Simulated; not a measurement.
Consider the formal exchange of groups at a B–C bond: `CBO` + `C#CC` → `CC#CBO` + CH₄.

Isolated molecules relaxed with PBE0-D4/def2-TZVP; ΔE leaves out vibrations. CCSD(T)/CBS is the MP2 limit (def2-TZVPP, def2-QZVPP) plus CCSD(T) − MP2 in def2-TZVPP, frozen cores. This one scheme is used for every species. DFT in def2-TZVPP. One conformer a species, not always the lowest.

| level | ΔE (eV) |
| --- | --- |
| BHLYP | -0.53 |
| CCSD/CBS(def2) | -0.48 |

**Question.** What does CCSD(T)/CBS give? (Best estimate.)

**Answer.** The program gave: -0.50 eV. The listed levels differ from it by -0.03, 0.02 eV.

Largest T1 diagnostic among the species: 0.014.

At CCSD(T), def2-SVP lies −0.04 eV from the extrapolated value and def2-TZVPP −0.01 eV. From PBE to PBE0 (25 % exact exchange), in def2-TZVPP and without D4, ΔE moves by +0.03 eV. Leaving LDA and LC-ωPBE aside and taking each functional with its dispersion term where it has one, the values, not all of them listed here, spread over 0.11 eV, from BLYP-D4 to ωB97X-V. LDA lies +0.04 eV from PBE without D4.

CCSD(T)/CBS has its own doubt, a few kJ/mol and more with outer-core shells, so smaller differences from it don't rank the levels.

Wall times of runs on species here (5 to 10 atoms): BLYP-D4/def2-TZVPP single point (4 runs), 0.25 to 1.1 s each; PBE0-D4/def2-TZVP vibrational analysis (4 runs), 1.7 to 65 s each. They ran on 2 to 4 threads of AMD EPYC 9R45 or Arm Neoverse V1 (where recorded). Some hosts were shared with other jobs. The program was a development build.
